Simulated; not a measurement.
Reactions of Cl3FGe, SMILES `[F][Ge]([Cl])([Cl])[Cl]`.

Program: an electronic-structure code. Geometries: PBE0-D4/def2-TZVP. ΔE: electronic, gas phase. CCSD(T)/CBS adds triple-zeta CCSD(T) − MP2 to the extrapolated MP2 energy (def2 sets, frozen cores). This one scheme is used for every species. Functionals use def2-TZVPP. def2 core potentials past Kr. For Br, Ge, In, Se outer-core shells are correlated without core-valence functions, which leaves a few kJ/mol of doubt a bond. Scalar relativity is left out up to krypton. One conformer a species, not always the lowest.

```csv
reaction,CCSD(T)/CBS(def2) (kcal/mol)
`[F][Ge]([Cl])([Cl])[Cl]` + `OC(F)(Cl)Br` → `[OH][Ge]([F])([Cl])[Cl]` + `FC(Cl)(Cl)Br`,14.2
`[F][Ge]([Cl])([Cl])[Cl]` + `C=NC[SeH]` → `[Cl][Ge]([Cl])([Cl])[SeH]` + `C=NCF`,?
`[F][Ge]([Cl])([Cl])[Cl]` + `BOCN` → `[NH2][Ge]([Cl])([Cl])[Cl]` + `BOCF`,11.5
`[F][Ge]([Cl])([Cl])[Cl]` + H₂O → `[OH][Ge]([Cl])([Cl])[Cl]` + H–F,4.1
`[F][Ge]([Cl])([Cl])[Cl]` + `O=CBF` → `[F][Ge]([F])([Cl])[Cl]` + `O=CBCl`,?
`[F][Ge]([Cl])([Cl])[Cl]` + `N#[C][In]([F])[F]` → `N#[C][Ge]([F])([Cl])[Cl]` + `[F][In]([F])[Cl]`,-3.3
```

Fill in the missing values. (Best estimate.)

Computed: `[F][Ge]([Cl])([Cl])[Cl]` + `C=NC[SeH]` → `[Cl][Ge]([Cl])([Cl])[SeH]` + `C=NCF`: +2.6 kcal/mol; `[F][Ge]([Cl])([Cl])[Cl]` + `O=CBF` → `[F][Ge]([F])([Cl])[Cl]` + `O=CBCl`: +13.2 kcal/mol.

Largest T1 diagnostic: 0.017, for `N#[C][In]([F])[F]`.

Wall-clock times of runs on species here (2 to 10 atoms): PBE0-D4/def2-TZVPP single point (19 runs), 0.15 to 4.1 s each; PBE0-D4/def2-TZVP vibrational analysis (19 runs), 0.8 s to 2.4 min each. They ran on 2 to 4 threads of various AMD EPYC, Arm Neoverse and Intel Xeon processors (where recorded). Some hosts were shared with other jobs. The program was a development build.
